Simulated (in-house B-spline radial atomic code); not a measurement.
Configurations of Es4+, with energies counted from [Rn] (5f5/2)6 (5f7/2)3. Level of theory: Dirac-Hartree-Fock, average of each configuration as written, Fermi nucleus of rms radius 5.85048 fm; calculated with a B-spline radial code for spherical atoms. Energies include first-order Breit, QED and recoil terms.

Occupations are held fixed; configurations that lie above the ionisation limit could autoionise.

```
                                                  configuration  E - E(ref) (eV)  highest orbital  its <r> (bohr)
                                         [Rn] (5f5/2)5 (5f7/2)4           2.9256            5f7/2           1.056
[Xe] 4f14 5d10 (5f5/2)3 (5f7/2)6 6s2 (6p1/2)2 (6p3/2)3 (7p1/2)1           43.411            7p1/2           3.166
                                [Rn] (5f5/2)6 (5f7/2)2 (7g9/2)1           47.033            7g9/2           12.48
 [Xe] 4f14 (5d3/2)4 (5d5/2)5 (5f5/2)1 (5f7/2)8 (5g9/2)1 6s2 6p6           186.29            5g9/2           5.383
 [Xe] 4f14 (5d3/2)4 (5d5/2)5 (5f5/2)1 (5f7/2)8 6s2 6p6 (9p3/2)1           188.65            9p3/2           8.893
```

Task: Order these further configurations by energy, lowest first.
A. [Rn] (5f5/2)3 (5f7/2)5 (7p1/2)1
B. [Xe] 4f14 (5d3/2)3 (5d5/2)6 (5f5/2)3 (5f7/2)7 6s2 6p6
C. [Rn] (5f5/2)6 (5f7/2)2 (10d3/2)1
D. [Xe] 4f14 (5d3/2)3 (5d5/2)6 (5f5/2)6 (5f7/2)3 6s2 6p6 10s1
E. [Xe] (4f5/2)5 (4f7/2)8 5d10 (5f5/2)6 (5f7/2)4 6s2 6p6

Result: A (29.983 eV), C (47.243 eV), B (150.83 eV), D (195.88 eV), E (565.04 eV).

Task: How far above the reference does [Rn] (5f5/2)5 (5f7/2)3 (9d3/2)1 lie?

Result: 48.144 eV; its least bound orbital is 9d3/2 with <r> = 10.54 bohr.

Time and hardware: 12 timed runs behind this needed 1.5 to 1.8 s of wall time each (median 1.7 s), on one thread (processor not recorded).
